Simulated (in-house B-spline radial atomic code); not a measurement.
## Ionising the hassium ion Hs⁴⁺ with different functionals

Computed with a B-spline radial code for spherical atoms: four-component Dirac-Coulomb Hamiltonian, Fermi nucleus of rms radius 5.96664 fm, spin-restricted, spherical fractional occupations for the functionals. The ionisation energy is the difference of two self-consistent energies, [Rn] 5f14 6d4 → [Rn] 5f14 6d3, without Breit or QED terms; ε is the level of the shell that loses the electron (mean over j). The electron is taken from both j subshells in proportion to 2j + 1, so the result is a j average, not the step between ground levels.

Hybrids are left out here: with spherical fractional occupations of an open shell their exact exchange keeps a self-interaction that integer-occupation calculations don't have.

| method | rung | ΔSCF (eV) | -ε(6d) (eV) |
| --- | --- | --- | --- |
| LDA VWN5 | LDA | 50.71 | 44.56 |
| relativistic LDA | LDA | 50.71 | 44.57 |
| LDA PW92 | LDA | 50.70 | 44.56 |
| LDA exchange-only | LDA | 49.15 | 43.03 |
| PBE | GGA | 50.29 | 44.16 |
| PBEsol | GGA | 50.36 | 44.23 |
| BLYP | GGA | 50.23 | 44.09 |
| RPBE | GGA | 50.16 | 44.04 |
| PW91 | GGA | ? | ? |
| BP86 | GGA | 50.43 | 44.31 |
| AM05 | GGA | ? | ? |
| OLYP | GGA | 50.26 | 44.12 |

**Question.** What does PW91 give?

**Answer.** ΔSCF 50.39 eV, and -ε(6d) = 44.25 eV.

**Question.** What does AM05 give?

**Answer.** ΔSCF 50.36 eV, and -ε(6d) = 44.23 eV.

**Question.** How do they compare with the NIST value?

**Answer.** NIST lists 51.2 eV ± 0.5 (semi-empirical, ground level to ground level). Errors run from -2.05 to -0.49 eV; relativistic LDA is closest (-0.49 eV), though others lie within the uncertainty of it, and part of that can be cancellation, since the calculations leave out Breit-QED terms, spin polarisation, the choice among j levels, multiplet and fine-structure energies.

Time and hardware: 12 timed runs behind this took 2.7 to 3.1 s of wall time each (median 3 s), on one thread (processor not recorded).
